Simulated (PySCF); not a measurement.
Electronic absorption of C2H8N2Si

Compound: C₂H₈N₂Si.
Z-matrix (Å and degrees, PBE0-D3(BJ)/def2-SVP geometry), rows numbered from 1:
```
C 
C   1  1.5283
N   2  1.4536  1  106.08
Si  3  1.7383  2  110.52  1    31.23
N   1  1.4539  2  106.09  3   -39.54
H   1  1.1097  2  109.17  3    82.21
H   1  1.1037  2  110.04  3  -160.34
H   2  1.1038  1  110.02  3  -120.80
H   2  1.1096  1  109.18  3   121.74
H   3  1.0117  2  115.73  1   179.11
H   4  1.5015  3  112.84  2  -132.16
H   4  1.5012  3  116.50  2   105.48
H   5  1.0119  1  115.63  2   178.78
```

The calculation used TDDFT B3LYP/def2-SVPD, vertical, gas phase, core orbitals frozen in the response in PySCF.

```tsv
state	E (eV)	E (kJ/mol)	λ (nm)	f	|μ| (D)	symmetry	main configurations (H = HOMO, L = LUMO)
S1	5.57	538	222.5	0.0087	0.64	B	H→L (95%)
S2	5.64	544	220.0	0.0046	0.46	A	H-1→L (72%), H→L+1 (27%)
S3	5.77	556	215.0	0.0006	0.16	–	H→L+1 (70%), H-1→L (27%)
S4	5.92	571	209.4	0.0070	0.56	B	H-1→L+1 (92%)
S5	6.73	649	184.2	0.0026	0.32	A	H→L+2 (93%)
S6	6.77	653	183.3	0.0011	0.21	–	H→L+3 (92%)
S7	6.88	664	180.2	0.0006	0.15	–	H-1→L+2 (94%)
S8	6.91	667	179.5	0.0008	0.17	–	H-1→L+3 (45%), H→L+4 (41%)
S9	6.97	673	177.8	0.0017	0.26	–	H→L+4 (50%), H→L+5 (25%), H-1→L+3 (24%)
S10	7.09	684	174.8	0.027	1.00	B	H-1→L+4 (80%), H-1→L+5 (14%)
```

Triplets (Tamm–Dancoff): T1 5.35 eV, H→L (89%); T2 5.37 eV, H-1→L (77%), H→L+1 (18%); T3 5.65 eV, H→L+1 (77%), H-1→L (18%); T4 5.81 eV, H-1→L+1 (86%).

The lowest singlet comes at 223 nm (538 kJ/mol) in the ultraviolet; it is weak; its leading configuration is HOMO→LUMO (95%). The most intense listed level is S10 at 7.09 eV (175 nm, f = 0.027), 1.52 eV above S1. It is the last of those listed, so stronger ones may follow. Löwdin shares by element: HOMO nitrogen 63%, carbon 14% (atoms not listed hold the other 22%); LUMO silicon 36%, hydrogen 35% or more (atoms not listed hold the other 29%). The oscillator strengths of these states sum to 0.055; summed over the whole spectrum of an exact calculation they would give the number of electrons, 48 (Thomas–Reiche–Kuhn). Of the 10 states listed, 1 reaches f = 0.01 and none stays under 0.0005. Orbital energies (eV): HOMO-3 -9.50, HOMO-2 -9.29, HOMO-1 -6.52, HOMO -6.36, LUMO 0.24, LUMO+1 0.35, LUMO+2 1.23. No computed singlet lies in the visible range (380 to 750 nm); the lowest, at 223 nm, stands 2.31 eV above its violet end (3.26 eV). All these states lie below the vertical ionisation energy of 8.56 eV (ΔSCF). Symmetry labels in C2 follow from the direction of the transition dipole and are given only for states with f of 0.002 or more. Singlets were solved by full linear response, triplets in the Tamm–Dancoff approximation.

Hardware: an Arm Neoverse V2 with one thread, no GPU, shared host. Cost: 52 s.

One conformer stands for the species.
